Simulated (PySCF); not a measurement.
Caution: the restricted solution is unstable towards spin-unrestricted or complex orbitals, so a lower solution exists and this singlet may not be the ground state.  The multiplicity was assumed; other spin states weren't computed.

Cartesian coordinates (Å):
```xyz
14

Cr     0.0008    -0.0010     0.8147
Cr    -0.0008     0.0012    -0.8147
N      1.9587    -0.0024     1.1319
N      1.9565     0.0003    -1.1358
C      2.6497    -0.0012    -0.0026
H      3.7556    -0.0015    -0.0037
H      2.5336    -0.0035     1.9707
H      2.5297     0.0008    -1.9757
N     -1.9565    -0.0005     1.1358
N     -1.9587     0.0022    -1.1320
C     -2.6497     0.0013     0.0026
H     -3.7556     0.0021     0.0037
H     -2.5297    -0.0011     1.9757
H     -2.5336     0.0032    -1.9707
```
Charge 0, multiplicity 1.

Q: Estimate the LUMO, HOMO and total energy that PySCF 2.14.0 with TPSSh-D3(BJ)/def2-TZVP // r2SCAN-D4/def2-SVP returns for this input.

A: 
The LUMO is -1.02 eV and the HOMO is -3.85 eV. The total energy comes out as -2388.0429 Ha.
